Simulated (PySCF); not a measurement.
These compounds are isomers of formula C$_{5}$H$_{3}$FN$_{2}$O.

A. SMILES O=Cc1cc(F)cnn1
B. SMILES c1(C)nc(C#N)c(F)o1
C. SMILES CO/C(C#N)=C(/F)C#N

Spectrum 1. 13C{1H} NMR (computed): δ 174.5 (C), 155.8 (C), 114.8 (C), 96.5 (C), 16.6 (CH3).

Spectrum 2. 13C{1H} NMR (computed): δ 199.7 (CH), 172.8 (C, d, J = 356.4 Hz), 160.5 (C, d, J = 2.2 Hz), 147.7 (CH, d, J = 4.8 Hz), 117.2 (CH, d, J = 6.7 Hz).

Spectrum 3. 13C{1H} NMR (computed): δ 144.5 (C), 143.2 (C), 114.6 (C), 113.8 (C), 59.8 (CH3).

- shielding tensors at PBE0/pcSseg-1 (GIAO)
- B3LYP/pcJ-1 coupling constants (spin–dipole term left out of most H,H and C,H couplings)
- geometry: GFN2-xTB
- code: PySCF 2.14.0 with density-fitted response routines
- no relativistic terms, one computed conformer, no solvent model, fast rotation and ring inversion assumed for equivalent nuclei

Scale: TMS for 13C (σref 186.93) (reference shieldings calculated alike). Splittings of carbon signals by F and P are missing where no couplings were computed. One-bond C–F couplings are unscaled and too large by tens of Hz. Shifts are as computed. Against solution values, carbons near 30 ppm lie about +3 ppm off and those near 130 ppm about +5 ppm. Of 1211 compounds with measured shifts, 218 miss one by over three times the rms of a fit or turn the order of signals round; such compounds aren't used in these exercises.

Which spectrum belongs to which compound?

## Answers

1–B, 2–A, 3–C.

- Spectrum 1 (B): 5 13C signals; δC 174.5 is an aromatic carbon bearing fluorine; δC 114.8 is a nitrile carbon.
- Spectrum 2 (A): 5 13C signals; δC 199.7 is an aldehyde carbonyl carbon; δC 172.8 is an aromatic carbon bearing fluorine.
- Spectrum 3 (C): 5 13C signals; δC 143.2 is an alkene carbon bearing oxygen; δC 114.6 is a nitrile carbon.

Wall time of the runs with 12 atoms in the input: PBE0/pcSseg-1 NMR shielding (3 runs), 26 to 32 s each; B3LYP/pcJ-1 indirect spin-spin coupling, 1.8 min. They ran on one thread of various Arm Neoverse and Intel Xeon processors (where recorded). This isn't a like-for-like benchmark. Some hosts were shared, so the times are rough.
